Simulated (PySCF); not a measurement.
Species: C₅H₁₀OSi.
Atom-mapped SMILES: `[SiH3:1][O:2][CH2:3][C@:4]12[CH2:5][C@H:6]1[CH2:7]2` (hydrogens: H8, H9, H10 on Si1; H11, H12 on C3; H13, H14 on C5; H15 on C6; H16, H17 on C7)

The geometry is computed with GFN2-xTB (gas phase).

(1) Give the optimised bond lengths and angles.

Answers

(1) 
```tsv
bond	length (Å)	order
Si1–O2	1.617	single
O2–C3	1.401	single
C3–C4	1.485	single
C4–C5, C4–C7	1.499	single
C5–C6, C6–C7	1.497	single
C4–C6	1.486	single
Si1–H8, Si1–H10	1.468	single
Si1–H9	1.452	single
C3–H11, C3–H12	1.100	single
C5–H13, C7–H16	1.083	single
C5–H14, C7–H17	1.084	single
C6–H15	1.068	single
```

Bonds in one row agree within 0.01 Å and their mean is given. Orders are formal, as drawn. A selection of angles:
```tsv
angle	degrees
O2–Si1–H8	111.3
O2–Si1–H9	99.2
H8–Si1–H9	113.9
H8–Si1–H10	107.4
Si1–O2–C3	129.6
O2–C3–C4	110.0
O2–C3–H11	109.3
C4–C3–H11	110.0
H11–C3–H12	108.2
C3–C4–C5	131.8
C3–C4–C6	135.2
C5–C4–C6	60.2
C5–C4–C7	96.1
C4–C5–C6	59.5
C4–C5–H13	117.5
C4–C5–H14	119.1
C6–C5–H13	117.8
C6–C5–H14	119.1
H13–C5–H14	113.7
C5–C6–C7	96.3
C5–C6–H15	131.7
C4–C6–C5	60.3
C4–C6–H15	134.2
```

Torsions: Si1–O2–C3–C4 -179° (antiperiplanar); O2–C3–C4–C5 -91° (anticlinal); C3–C4–C5–C6 -126° (anticlinal); C4–C5–C6–C7 -51° (synclinal); C5–C6–C7–C4 51° (synclinal); C3–C4–C6–C5 121° (anticlinal); C3–C4–C7–C6 126° (anticlinal).

O2 (silyl ether oxygen) is bent (angle 129.6°). The 3-membered ring C4–C5–C6 has internal angles of 59.5° to 60.3°. The 3-membered ring C4–C6–C7 has internal angles of 59.5° to 60.3°. Of the pairs four or more bonds apart, H14···H17 is among the closest relative to their van der Waals radii: 2.34 Å, 98 % of the sum of Bondi's values. Si1 (oxygen-bound silicon) is distorted tetrahedral (angles from 99.2° to 113.9°).

Point group: Cs (tolerance 0.08 Å). Stationary, but not proved a minimum. The numbers are those of one conformer.

Cost: the PBE0/pcSseg-1 NMR shielding run behind this (17 atoms in its input) took 24 s of wall time on one thread (processor not recorded).
